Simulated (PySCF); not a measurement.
# `C(#C)C#CC(C)=O`, C6H4O

Molfile (atoms numbered from 1):
```
C6H4O
     RDKit          3D

 11 10  0  0  0  0  0  0  0  0999 V2000
   -2.4731   -2.8563    0.0518 C   0  0  0  0  0  0  0  0  0  0  0  0
   -1.7143   -1.9282   -0.0740 C   0  0  0  0  0  0  0  0  0  0  0  0
   -0.8617   -0.8837   -0.2134 C   0  0  0  0  0  0  0  0  0  0  0  0
   -0.0944    0.0497   -0.3139 C   0  0  0  0  0  0  0  0  0  0  0  0
    0.8039    1.1546   -0.4772 C   0  0  0  0  0  0  0  0  0  0  0  0
    1.5021    1.5405    0.8044 C   0  0  0  0  0  0  0  0  0  0  0  0
    0.9743    1.7081   -1.5369 O   0  0  0  0  0  0  0  0  0  0  0  0
   -3.1341   -3.6638    0.1559 H   0  0  0  0  0  0  0  0  0  0  0  0
    2.0711    0.6918    1.1805 H   0  0  0  0  0  0  0  0  0  0  0  0
    0.7635    1.8093    1.5579 H   0  0  0  0  0  0  0  0  0  0  0  0
    2.1679    2.3807    0.6238 H   0  0  0  0  0  0  0  0  0  0  0  0
  1  2  3  0
  2  3  1  0
  3  4  3  0
  4  5  1  0
  5  6  1  0
  5  7  2  0
  1  8  1  0
  6  9  1  0
  6 10  1  0
  6 11  1  0
M  END
```

Method used: quadratic response CAM-B3LYP/aug-cc-pVDZ first hyperpolarisability, Taylor convention, gas phase in PySCF 2.14.0. Geometry: GFN2-xTB.

**Question.** Give the tensor of the second harmonic β(−2ω;ω,ω) at 1064 nm in the axes of these coordinates.

**Answer.** In au, Taylor convention; rows are the first index (the induced dipole):
```tsv
	xx	yy	zz	xy	xz	yz
x	-70.9	-156.4	+26.7	-114.3	+1.9	+27.8
y	-113.2	-139.4	+28.2	-158.5	+27.4	+5.5
z	+3.6	+7.5	-42.3	+30.1	+26.4	+27.7
```
Norm of βᵢ = ⅓ Σⱼ (βᵢⱼⱼ + βⱼᵢⱼ + βⱼⱼᵢ): 304.8 au, hyper-Rayleigh value 145.8 au.

Timing: the PySCF run behind this (11 atoms in its input) took 40 s of wall time on one thread of Arm Neoverse N1, with a peak memory of 0.69 GiB. The host was shared with other jobs.
